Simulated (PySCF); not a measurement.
Mean harmonic wavenumber (cm⁻¹) of eight silicon and germanium compounds: PBE-D3(BJ) beside PBE0-D3(BJ), computed with PySCF for isolated molecules in the bases named; differences from unrounded values. The eight are the first of their class met in an unordered collection, after screening for sound electronic states; none was chosen by its value. Each level has its own optimised geometry.

| molecule | basis | PBE0-D3(BJ) |
|---|---|---|
| CH6GeO2Si, SMILES [CH3][GeH]1[O][SiH2][O]1 | def2-SVP | 1151 |
| CH5FOSi2, SMILES F[Si@H]1CO[SiH2]1 | def2-SVP | 1111 |
| CH₇ClOSi₂, SMILES [SiH3]CO[SiH2]Cl | def2-SVP | 1120 |
| C₃H₁₀OSi₂, SMILES C[Si@H]1CO[C@H]1[SiH3] | def2-SVP | 1242 |
| C4H10OSi, SMILES C[SiH2]C1COC1 | def2-SVP | 1374 |
| C2H3ClN2Si, SMILES Cl[SiH]1N=CC=N1 | def2-SVP | 1121 |
| Si(F)2(H)(NHMe) (CH₅F₂NSi), SMILES CN[SiH](F)F | def2-SVP | 1279 |
| C5H12Si, SMILES C[C@H]1CC[Si@@H]1C | def2-SVP | 1427 |

Task: Estimate the PBE-D3(BJ) values and say how PBE-D3(BJ) differs from PBE0-D3(BJ) over the set. (Estimate from the structure and the level; the computed values follow.)

Result: 
```csv
molecule,PBE-D3(BJ),difference
"CH6GeO2Si, SMILES [CH3][GeH]1[O][SiH2][O]1",1106,-44
"CH5FOSi2, SMILES F[Si@H]1CO[SiH2]1",1069,-42
"CH₇ClOSi₂, SMILES [SiH3]CO[SiH2]Cl",1081,-39
"C₃H₁₀OSi₂, SMILES C[Si@H]1CO[C@H]1[SiH3]",1198,-43
"C4H10OSi, SMILES C[SiH2]C1COC1",1326,-48
"C2H3ClN2Si, SMILES Cl[SiH]1N=CC=N1",1074,-47
"Si(F)2(H)(NHMe) (CH₅F₂NSi), SMILES CN[SiH](F)F",1235,-44
"C5H12Si, SMILES C[C@H]1CC[Si@@H]1C",1381,-45
```
PBE-D3(BJ) lies below PBE0-D3(BJ) in 8 and above it in 0 of the eight; the mean signed difference is -44 and the largest -48 cm⁻¹.
